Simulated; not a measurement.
Reactions of `C[SiH2][SiH2]C`.

Gas-phase electronic energies from the program, PBE0-D4/def2-TZVP geometries. CCSD(T)/CBS is the MP2 limit (def2-TZVPP, def2-QZVPP) plus CCSD(T) − MP2 in def2-TZVPP, frozen cores. This one scheme is used for every species, atoms too. DFT in def2-TZVPP. Open shells (•) are unrestricted, without spin–orbit coupling. Spin–orbit coupling would lower the free atoms: a little for F. Bonds to As, Se are less sure, by a few kJ/mol each and by 10 to 20 or more in all where they break to atoms, as the def2 sets lack core-valence functions. Scalar relativity is left out up to krypton. Each species was taken in one conformer, which may not be the lowest.

```
                                                                    reaction  CCSD(T)/CBS(def2) (kcal/mol)
                             `C[SiH2][SiH2]C` + H–F → `C[SiH2][SiH2]F` + CH₄                             ?
                    `C[SiH2][SiH2]C` + `B[SeH]` → `B[Se][SiH2]C` + `C[SiH3]`                         -15.9
                              `C[SiH2][SiH2]C` + F• → `C[SiH][SiH2]C`• + H–F                         -47.8
                         `C[SiH2][SiH2]C` + `[OH]`• → `C[SiH][SiH2]C`• + H₂O                         -31.9
                                             `C[SiH2][SiH2]C` → 2 `C[SiH2]`•                          80.7
                                     `C[SiH2][SiH2]C` → `C[SiH3]` + `C[SiH]`                          55.3
`C[SiH2][SiH2]C` + `C[Se][AsH2]` → `C[SiH2][SiH2][AsH2]` + dimethyl selenide                             ?
                           `C[SiH2][SiH2]C` + `BO` → `BO[SiH2]C` + `C[SiH3]`                         -22.3
                         `C[SiH2][SiH2]C` + `CBS` → `CBS[SiH2]C` + `C[SiH3]`                             ?
         `C[SiH2][SiH2]C` + trifluoromethane → `C[SiH2]C(F)(F)F` + `C[SiH3]`                           5.4
```

Q: Fill in the missing values. (Estimate.)

A: the program gave: `C[SiH2][SiH2]C` + H–F → `C[SiH2][SiH2]F` + CH₄: -30.5 kcal/mol; `C[SiH2][SiH2]C` + `C[Se][AsH2]` → `C[SiH2][SiH2][AsH2]` + dimethyl selenide: +8.5 kcal/mol; `C[SiH2][SiH2]C` + `CBS` → `CBS[SiH2]C` + `C[SiH3]`: -14.7 kcal/mol.

Largest T1 diagnostic: 0.014, for `BO`.

Wall times of runs on species here (2 to 14 atoms): PBE0-D4/def2-TZVPP single point (21 runs), 0.15 to 7.5 s each on 2 to 4 threads, plus one NVIDIA H100 GPU for one of the runs; PBE0-D4/def2-TZVP relaxation (21 runs), 0.76 to 51 s each on 2 to 4 threads, plus one NVIDIA H100 GPU for one of the runs; CCSD(T)/def2-QZVPP single point (8 runs), 0.75 s to 3.9 min each on 2 to 4 threads; PBE0-D4/def2-TZVP vibrational analysis (18 runs), 0.8 s to 4.5 min each on 2 to 4 threads, plus one NVIDIA H100 GPU for one of the runs. They ran on various AMD EPYC, Arm Neoverse and Intel Xeon processors (where recorded). Some hosts and some GPUs were shared with other jobs. The program was a development build.
